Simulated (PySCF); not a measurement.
Z-matrix (Å, degrees):
```
Mo
C 1 2.1476
H 2 1.1055 1 109.25
H 2 1.1074 3 111.24 1 -119.32
H 2 1.1083 3 110.00 4 -122.29
C 1 2.1477 2 130.05 3 108.73
H 6 1.1054 1 109.33 2 108.53
H 6 1.1074 7 111.24 1 -119.30
H 6 1.1083 7 110.00 8 -122.30
C 1 2.1675 2 89.17 3 -43.24
H 10 1.1054 1 109.32 2 38.35
H 10 1.1069 11 108.67 3 -148.19
H 10 1.1089 11 110.15 12 -120.67
C 1 2.1680 2 133.19 3 -111.85
H 14 1.1054 1 109.40 2 -111.83
H 14 1.1069 15 108.67 7 -148.24
H 14 1.1089 15 110.16 16 -120.67
Cl 1 2.3463 2 85.71 3 35.71
Cl 1 2.3469 2 79.88 3 -175.86
```
Charge 0, spin multiplicity 1.

Problem. Estimate the HOMO–LUMO gap, total energy, dipole moment, charge on the central atom (Mulliken) and LUMO that TPSSh-D3(BJ)/def2-TZVP // PBE-D3(BJ)/def2-SVP run with PySCF returns for this input.

Solution. 
```yaml
HOMO–LUMO gap: 2.30 eV
total_energy: -1148.4336 Ha
dipole_moment: 1.17 D
charge on the central atom (Mulliken): 0.64 e
LUMO: -4.45 eV
```
